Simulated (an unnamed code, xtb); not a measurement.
System: sum formula HfOCl, net charge 0, doublet state. The spin state was set by rule; other spins were not relaxed. SMILES: [O]=[Hf][Cl]

Atoms: Hf1, O2, Cl3. Bonds: Hf1-O2, Hf1-Cl3.

Optimised bond lengths (Å) and angles (degrees) at several levels: GFN-FF with xtb; SVWN5/def2-TZVP with the unnamed code; B3LYP-D3(BJ)/def2-TZVP with the unnamed code.

| coordinate | GFN-FF | SVWN5/def2-TZVP | B3LYP-D3(BJ)/def2-TZVP |
|---|---|---|---|
| Hf1-O2 | 1.783 | 1.742 | 1.749 |
| Hf1-Cl3 | 2.210 | 2.324 | 2.370 |
| O2-Hf1-Cl3 | 180.0 | 108.1 | 111.3 |
